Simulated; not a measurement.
Vertical ionisation energy (eV) of eight silicon and germanium compounds: PBE beside PBE0, computed with an electronic-structure code for isolated molecules in the bases named; differences from unrounded values. The eight are the first of their class met in an unordered collection, after screening for sound electronic states; none was chosen by its value. Functionals give these values as differences of separate SCF runs (ΔSCF), EOM-CCSD as a root; each molecule has one DFT geometry for both levels.

```csv
molecule,basis,PBE0,PBE,difference
"oxadisiletane (CH6OSi2), SMILES [SiH2]1[SiH2]CO1",def2-SVPD,9.82,9.55,-0.27
"CH5FOSi2, SMILES C1[Si@@H]([SiH2]O1)F",def2-TZVPD,9.87,9.53,-0.34
"C₂H₆ClNSi₂, SMILES [SiH3][Si@@H](CC#N)Cl",def2-SVPD,10.32,9.90,-0.41
"C2H8FNSi2, SMILES C(/F)([SiH2]N)=C\[SiH3]",def2-SVPD,9.38,8.98,-0.40
"Si(H)(Cl)(OH)(OMe) (CH5ClO2Si), SMILES CO[SiH](O)Cl",def2-SVPD,10.90,10.35,-0.55
"C2H3ClN2Si, SMILES Cl[SiH]1N=CC=N1",def2-SVPD,10.16,?,?
"CH5F2NSi, SMILES CN[SiH](F)F",def2-SVPD,9.92,?,?
"C₅H₁₂Si, SMILES C[C@H]1CC[Si@@H]1C",def2-SVPD,9.19,?,?
```

Question: Some entries are withheld; supply them. (An estimate is asked for; the answer gives what the named calculation found.)

Answer: 
- C₅H₁₂Si, SMILES C[C@H]1CC[Si@@H]1C, PBE: 8.89
- C₅H₁₂Si, SMILES C[C@H]1CC[Si@@H]1C, difference: -0.30
- CH5F2NSi, SMILES CN[SiH](F)F, PBE: 9.77
- CH5F2NSi, SMILES CN[SiH](F)F, difference: -0.16
- C2H3ClN2Si, SMILES Cl[SiH]1N=CC=N1, PBE: 9.63
- C2H3ClN2Si, SMILES Cl[SiH]1N=CC=N1, difference: -0.53

PBE lies below PBE0 in 8 and above it in 0 of the eight; the mean signed difference is -0.37 and the largest -0.55 eV.
